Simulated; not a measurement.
The numbers below are computed, except where a source is named.
Task: Coulomb parameter of the 3d shell of the chromium ion Cr2+ in the model configuration [Ar] 3d3 4s1, as a second difference U = [E(n + 0.25) + E(n - 0.25) - 2 E(n)] / (0.25)^2 with all orbitals relaxed. "Bare": the charge of the atom changes with n. "Screened": the 4s shell takes up the change at fixed total charge, which measures U(3d,3d) + U(4s,4s) - 2 U(3d,4s). Level of theory: Dirac Kohn-Sham, BLYP, spin-unpolarised, spherical densities, finite nucleus; open shells are shared between the two j in proportion to 2j + 1; Fermi nuclear charge, rms radius 3.6452 fm (a radial shooting solver on a logarithmic mesh with Libxc functionals). Estimate both.

Result: U(bare) = 16.205 eV, U(screened by 4s) = 4.010 eV.

Cost: 5 timed runs behind this took 0.07 to 0.08 s of wall time each (median 0.07 s), on one thread (processor not recorded).
